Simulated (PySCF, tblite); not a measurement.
Isomers of C8H11ClO. Level: GFN2-xTB in tblite, geometry and Hessian alike; calculated harmonic values, unscaled, isolated species. Against measured fundamentals such values can be off by several per cent, at times by over 20. One conformer each.

Electronic energies: PBE0/pcSseg-1 single points on the GFN2-xTB geometries (PySCF, gas phase).

```tsv
SMILES	electronic energy, lowest = 0 (kcal/mol)
C=C[C@@H]1C[C@H](C(=O)Cl)[C@H]1C	31.4
C=C(Cl)C[C@@]12CCC[C@@H]1O2	39.5
C[C@@]12CC[C@@](Cl)(CC1=O)C2	0.0
```

**Question.** How do GFN2-xTB zero-point energies change the relative energies?

**Answer.** 
| SMILES | ZPE (kcal/mol) | of it from modes above 1550 cm⁻¹ | electronic (kcal/mol) | with ZPE, lowest = 0 (kcal/mol) | lowest mode (cm⁻¹) | rings |
| --- | --- | --- | --- | --- | --- | --- |
| C[C@@]12CC[C@@](Cl)(CC1=O)C2 | 108.3 | 50.0 | 0.0 | 0.0 | 103 | 2 |
| C=C[C@@H]1C[C@H](C(=O)Cl)[C@H]1C | 106.2 | 52.8 | 31.4 | 29.3 | 21 | 1 |
| C=C(Cl)C[C@@]12CCC[C@@H]1O2 | 107.3 | 50.0 | 39.5 | 38.5 | 29 | 2 |

The zero-point energies span 2.1 kcal/mol, from `C=C[C@@H]1C[C@H](C(=O)Cl)[C@H]1C` to `C[C@@]12CC[C@@](Cl)(CC1=O)C2`. The order is unchanged.

**Question.** And how do the electronic energies of GFN2-xTB itself compare?

**Answer.** `C[C@@]12CC[C@@](Cl)(CC1=O)C2` 0.0; `C=C[C@@H]1C[C@H](C(=O)Cl)[C@H]1C` 37.6; `C=C(Cl)C[C@@]12CCC[C@@H]1O2` 33.0 kcal/mol, lowest = 0. Against the energies above, taken from the same isomer `C[C@@]12CC[C@@](Cl)(CC1=O)C2`, the largest difference is 6.5 kcal/mol.

Wall time of the runs with 21 atoms in the input: PBE0/pcSseg-1 NMR shielding in PySCF (3 runs), 46 to 97 s each. They ran on one thread of various Arm Neoverse and Intel Xeon processors. The hosts were shared with other jobs, which can slow a run.
